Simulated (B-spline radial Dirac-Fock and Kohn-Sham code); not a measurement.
## Widths and yields of inner-shell holes in Ru⁺

System: the Ru⁺ ion, configuration 1s2 2s2 2p6 3s2 3p6 3d10 4s2 4p6 4d5 5s2 (not the ground configuration).

Level of theory: a relativistic independent-particle model: LDA orbitals of the hole state, radiative multipoles to third order, Auger rates from the Coulomb interaction with a continuum orbital, Dirac-Fock energies; a B-spline atomic structure program.

Partial widths are in eV. Coster-Kronig decay leaves a hole in the same principal shell; its rates are the weakest part of the model, often 1.5 to 2.5 times too large and more for N holes. Holes without an open Auger channel, or with an unreliable SCF state, are not listed.

| hole | radiative | Auger | Coster-Kronig | total | fluorescence yield | lifetime (fs) |
| --- | --- | --- | --- | --- | --- | --- |
| 1s | 4.13 | 1.08 | 0 | 5.21 | 0.793 | 0.126 |
| 2s | 0.0560 | 1.11 | 5.19 | 6.36 | 0.00880 | 0.103 |
| 2p1/2 | 0.0862 | 1.65 | 0.279 | 2.01 | 0.0428 | 0.327 |
| 2p3/2 | 0.0833 | 1.79 | 0 | 1.87 | 0.0444 | 0.351 |
| 3s | 0.00102 | 0.227 | 8.37 | 8.60 | 0.000119 | 0.0765 |
| 3p1/2 | 0.000924 | 0.242 | 3.10 | 3.34 | 0.000277 | 0.197 |
| 3p3/2 | 0.000840 | 0.249 | 3.43 | 3.68 | 0.000228 | 0.179 |
| 3d3/2 | 5.93e-05 | 0.180 | 0 | 0.180 | 0.000330 | 3.66 |
| 3d5/2 | 5.39e-05 | 0.185 | 0 | 0.185 | 0.000291 | 3.55 |
| 4s | 3.42e-05 | 0.0119 | 1.57 | 1.58 | 2.17e-05 | 0.417 |
| 4p1/2 | 4.23e-05 | 8.21e-05 | 4.00 | 4.00 | 1.06e-05 | 0.165 |
| 4p3/2 | 3.80e-05 | 4.17e-05 | 4.41 | 4.41 | 8.61e-06 | 0.149 |

Values without a named source are computed, but for edge energies of neutral atoms, which are taken from tables.
